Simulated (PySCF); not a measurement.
Lowest singlet excitation (eV) of eight silicon and germanium compounds: TDA-PBE beside TDA-PBE0, computed with PySCF for isolated molecules in the bases named; differences from unrounded values. The eight are the first of their class met in an unordered collection, after screening for sound electronic states; none was chosen by its value. Each molecule has one DFT geometry for both levels.

| molecule | basis | TDA-PBE0 | TDA-PBE | difference |
|---|---|---|---|---|
| C₂H₉FOSi₂, SMILES OC[Si@H](F)C[SiH3] | def2-SVPD | 6.32 | 5.35 | -0.97 |
| C2H9ClOSi2, SMILES [Si@@H]([C@@H](O)[SiH3])(Cl)C | def2-SVPD | 6.40 | 5.64 | -0.76 |
| CH₄BrClOSi, SMILES C[Si](Cl)(O)Br | def2-SVPD | 6.91 | 6.23 | -0.69 |
| FGeH5SSi, SMILES [SiH2](F)[S][GeH3] | def2-SVPD | 5.72 | 5.22 | -0.51 |
| C3H9ClOSi, SMILES [SiH2](CCCO)Cl | def2-SVPD | 6.95 | 5.81 | -1.14 |
| H9NSi3, SMILES [SiH3]N[SiH2][SiH3] | def2-SVPD | 5.74 | 5.06 | -0.67 |
| Si(F)3(SeH) (F₃HSeSi), SMILES F[Si](F)(F)[SeH] | def2-SVPD | 5.66 | 5.44 | -0.21 |
| C₃H₆OSi, SMILES O=C1CC[SiH2]1 | def2-SVPD | 3.21 | 3.07 | -0.13 |

TDA-PBE lies below TDA-PBE0 in 8 and above it in 0 of the eight; the mean signed difference is -0.64 and the largest -1.14 eV.
